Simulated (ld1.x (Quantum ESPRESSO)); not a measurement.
Building the RRKJ potential for plutonium (Pu) (LDA (PZ), scalar-relativistic).

* Element: plutonium
* Generator: ld1.x (Quantum ESPRESSO) 7.5
* Type: norm-conserving RRKJ (Kleinman–Bylander form)
* Functional: LDA (PZ)
* Relativity: scalar-relativistic
* Frozen core: [Xe] 4f14 5d10
* Valence charge: 16
* Reference configuration: 5f6 6s2 6p6 6d0.5 7s1.5 7p0
* Partial waves: 6s (bound): rc 2.15 bohr; 6p (bound): rc 2.45 bohr; 6d (bound): rc 3.75 bohr; 5f (bound): rc 1.20 bohr
* Local potential: all-electron potential smoothed inside 2.65 bohr (lloc = -1)
* Core correction: none
* rho0: 0.02

Occupied shells without a wave of their own: 7s. They enter only through the test configuration that unscreens the potential.

Problem. Does the generator finish with these settings?

Solution. No. ld1.x (Quantum ESPRESSO) 7.5 stopped with "run_pseudo: Errors in PS-KS equation": the pseudo-atom solver did not find the valence states with the expected number of nodes, which is the usual sign of a ghost state. Before that it printed "Warning: n=2, l=0 expected 1 nodes, found 2".

The run behind this lasted 0.61 s of wall time on one thread (processor not recorded).
